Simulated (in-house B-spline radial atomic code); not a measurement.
Ionisation energies along the 54-electron series, configuration 1s2 2s2 2p6 3s2 3p6 3d10 4s2 4p6 4d10 4f5/2(6) 4f7/2(2), as differences of self-consistent energies. Dirac energy differences include first-order Breit, QED and recoil terms. NIST's values go from ground level to ground level; the uncertainty of those that are theory runs from under 0.1 % in few-electron ions to several per cent in heavy many-electron ones. Computed with an all-electron radial atomic-structure program (B-spline basis): Dirac-Hartree-Fock, jj configuration that fills j = l - 1/2 first, finite nuclei.

For ions that NIST doesn't list, the configuration is carried over from the isoelectronic series.

A number in brackets counts the electrons of a j subshell.

| ion | configuration after | ionisation energy (eV) | IE/(q+1)² (eV) | -ε less Coulomb ΔSCF (eV) | Breit and QED recoil part (eV) | tabulated value (eV) | tabulated kind | computed minus tabulated (eV) |
| --- | --- | --- | --- | --- | --- | --- | --- | --- |
| Md47+ | [Kr] 4d10 4f5/2(6) 4f7/2(1) | 2463.0 | 1.069 | 3.224 | -0.14177 | 2390 | tabulated theory | 73 |
| No48+ | [Kr] 4d10 4f5/2(6) 4f7/2(1) | 2558.0 | 1.0654 | 3.2264 | -0.17496 | 2470 | tabulated theory | 88 |
| Lr49+ | [Kr] 4d10 4f5/2(6) 4f7/2(1) | 2654.6 | 1.0618 | 3.2286 | -0.21001 | 2570 | tabulated theory | 85 |
| Rf50+ | [Kr] 4d10 4f5/2(6) 4f7/2(1) | 2752.9 | 1.0584 | 3.2305 | -0.24693 | - | - | - |
| Db51+ | [Kr] 4d10 4f5/2(6) 4f7/2(1) | 2852.9 | 1.0551 | 3.2321 | -0.28577 | - | - | - |
| Sg52+ | [Kr] 4d10 4f5/2(6) 4f7/2(1) | 2954.6 | 1.0518 | 3.2335 | -0.32658 | - | - | - |
| Bh53+ | [Kr] 4d10 4f5/2(6) 4f7/2(1) | 3057.9 | 1.0487 | 3.2347 | -0.36941 | - | - | - |
| Hs54+ | [Kr] 4d10 4f5/2(6) 4f7/2(1) | 3163.0 | 1.0456 | 3.2356 | -0.41426 | - | - | - |
| Mt55+ | [Kr] 4d10 4f5/2(6) 4f7/2(1) | 3269.7 | 1.0426 | 3.2363 | -0.46125 | - | - | - |
| Ds56+ | [Kr] 4d10 4f5/2(6) 4f7/2(1) | 3378.0 | 1.0397 | 3.2368 | -0.51041 | - | - | - |
| Rg57+ | [Kr] 4d10 4f5/2(6) 4f7/2(1) | 3488.1 | 1.0369 | 3.237 | -0.56178 | - | - | - |
| Cn58+ | [Kr] 4d10 4f5/2(6) 4f7/2(1) | 3599.8 | 1.0341 | 3.237 | -0.6155 | - | - | - |
| Fl60+ | [Kr] 4d10 4f5/2(6) 4f7/2(1) | 3828.2 | 1.0288 | 3.2364 | -0.73031 | - | - | - |
| Mc61+ | [Kr] 4d10 4f5/2(6) 4f7/2(1) | 3944.9 | 1.0263 | 3.2357 | -0.79155 | - | - | - |
| Lv62+ | [Kr] 4d10 4f5/2(6) 4f7/2(1) | 4063.3 | 1.0238 | 3.2349 | -0.85551 | - | - | - |
| Ts63+ | [Kr] 4d10 4f5/2(6) 4f7/2(1) | 4183.3 | 1.0213 | 3.2338 | -0.92224 | - | - | - |
| Og64+ | [Kr] 4d10 4f5/2(6) 4f7/2(1) | 4305.0 | 1.0189 | 3.2325 | -0.99185 | - | - | - |

Run times: 34 timed runs behind this took 0.49 to 1.1 s of wall time each (median 0.75 s), on one thread (processor not recorded).
